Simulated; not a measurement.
**Cost against result**

Saddle point of CH13N2OSi3, doublet (CH₁₁N₂Si₃ ([CH3][Si]([NH][SiH3])[NH][SiH3]) + H₂O → CH₈NOSi₂ ([CH3][Si]([OH])[NH][SiH3]) + SiNH₅ ([NH2][SiH3]); bonds formed: Si1–O8, N2–H7; bonds broken: Si1–N2, H7–O8), PBE0-D4/def2-TZVP structure:

```xyz
20
angstrom
Si 0.0256 -1.1376 0.0624
N 0.7071 -0.1543 -1.4016
Si 0.0429 1.4505 -1.7212
N -0.5466 0.0526 1.1795
Si 0.3548 0.8885 2.4061
C -1.5889 -1.8364 -0.6739
H 1.6823 -0.1886 -0.6296
O 1.9235 -0.4966 0.5646
H 0.8367 -0.7123 -2.2379
H -1.4401 1.4373 -1.6690
H 0.5852 2.4038 -0.7300
H 0.4705 1.8411 -3.0904
H -1.5498 0.1301 1.2618
H -0.6771 1.5602 3.2508
H 1.2465 1.9472 1.8700
H 1.1393 -0.0129 3.2877
H -2.2468 -1.0358 -1.0340
H -1.3806 -2.5115 -1.5076
H -2.1250 -2.4110 0.0860
H 2.5403 -1.2142 0.7260
```

Barriers are electronic and count from the start structure reached by relaxing down the imaginary mode. Spin–orbit coupling is left out.

Computed with an electronic-structure code (basis: as named in each row); correlated methods freeze the cores; orbitals are unrestricted. B3LYP uses VWN-RPA correlation. Extrapolation: Hartree–Fock as exp(−7.88 √X), correlation as X^−2.97.

Times are rough, for one single point on 4 threads of a shared host (AMD EPYC 7R13), with one NVIDIA H100 (or a share of it) where marked.

The estimate by CCSD(T) at an estimated basis limit (MP2 extrapolated from triple and quadruple zeta, plus CCSD(T) − MP2 in triple zeta) is 19.84 kcal/mol.

| method | basis | time (s) | barrier (kcal/mol) | method less estimate |
| --- | --- | --- | --- | --- |
| HF | STO-3G | under 1 | 20.79 | 0.96 |
| PBE-D4 | STO-3G | 1 | -19.24 | -39.07 |
| SPW92 | def2-SVP | 2 | 3.77 | -16.06 |
| CAM-B3LYP-D4 | def2-TZVPP | 3 (H100) | 19.80 | -0.03 |
| B3LYP-D4 | 6-31G | 3 | 7.70 | -12.14 |
| SPW92 | def2-TZVPP | 3 (H100) | 7.38 | -12.46 |
| BLYP-D4 | def2-TZVPP | 3 (H100) | 18.32 | -1.51 |
| BHLYP-D4 | def2-TZVPP | 3 (H100) | 23.69 | 3.85 |
| PBE0-D4 | def2-TZVPP | 3 (H100) | 17.53 | -2.30 |
| B3LYP-D4 | def2-TZVPP | 3 (H100) | 20.22 | 0.38 |
| PBE-D4 | def2-TZVPP | 3 (H100) | 14.60 | -5.23 |
| PBE-QIDH | def2-TZVPP | 3 (H100) | 18.64 | -1.20 |
| r2SCAN-D4 | def2-TZVPP | 3 (H100) | 16.33 | -3.51 |
| PBE-D4 | def2-SVP | 3 | 11.31 | -8.53 |
| r2SCAN0-D4 | def2-TZVPP | 3 (H100) | 18.43 | -1.41 |
| wB97M-V | def2-TZVPP | 4 (H100) | 18.30 | -1.53 |
| CCSD(T) | def2-SVP | 4 (H100) | 19.64 | -0.19 |
| PBE0-D4 | def2-SVP | 4 | 14.66 | -5.18 |
| B97M-V | def2-TZVPP | 4 (H100) | 19.67 | -0.16 |
| wB97X-V | def2-TZVPP | 4 (H100) | 18.99 | -0.84 |
| B2PLYP | def2-TZVPP | 6 (H100) | 19.87 | 0.03 |
| RPA on PBE | def2-TZVPP | 6 (H100) | 18.97 | -0.87 |
| MP2 | def2-QZVPP | 8 (H100) | 18.47 | -1.36 |
| wB97M-V | def2-SVP | 15 | 15.17 | -4.67 |
| CCSD(T) | def2-TZVPP | 150 (H100) | 19.79 | -0.05 |

All methods are single points on the PBE0-D4 structures; a negative value means that the method puts the saddle structure below the start.

No T1 diagnostic of these runs exceeds 0.014. ⟨S²⟩ of the unrestricted Hartree–Fock references: 0.75 to 0.76 (a pure state has 0.75).

The step is the kind of ligand exchange by which a precursor binds to a hydroxyl group, or is hydrolysed, in atomic layer deposition of oxides. Here a small cluster stands in for the surface site.

Labels in which every atom is bracketed show which atoms are joined, not bond orders.
